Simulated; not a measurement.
Reactions of CH2ClFO, SMILES `OC(F)Cl`.

Program: an electronic-structure code. Geometries: PBE0-D4/def2-TZVP. ΔE: electronic, gas phase. CBS: MP2 limit from def2 TZ/QZ plus the TZ coupled-cluster correction, frozen cores. This one scheme is used for every species, atoms too. Open shells (•) are unrestricted, without spin–orbit coupling. Spin–orbit coupling would lower the free atoms: a little for C, Cl, F, O. One conformer a species, not always the lowest.

**Question.** Order these by ΔE at CCSD(T)/CBS, lowest first. (Estimate.)
A. `OC(F)Cl` + H₂O → `OC(O)Cl` + H–F
B. `OC(F)Cl` + `O[SiH2]F` → `OC(F)O[SiH2]F` + HCl
C. `OC(F)Cl` → C• + Cl• + F• + 2 H• + O•
D. `OC(F)Cl` + `BO` → `BOC(F)Cl` + H₂O

**Answer.** B (-0.18 eV), A (+0.01 eV), D (+0.15 eV), C (+22.22 eV).

Largest T1 diagnostic: 0.014, for `BO`.

Wall times of runs on species here: PBE0-D4/def2-TZVP vibrational analysis (8 runs), 0.8 s to 2.7 min each. They ran on 2 threads of Arm Neoverse V1 or Arm Neoverse V2 (where recorded). Some shared hosts; development build.
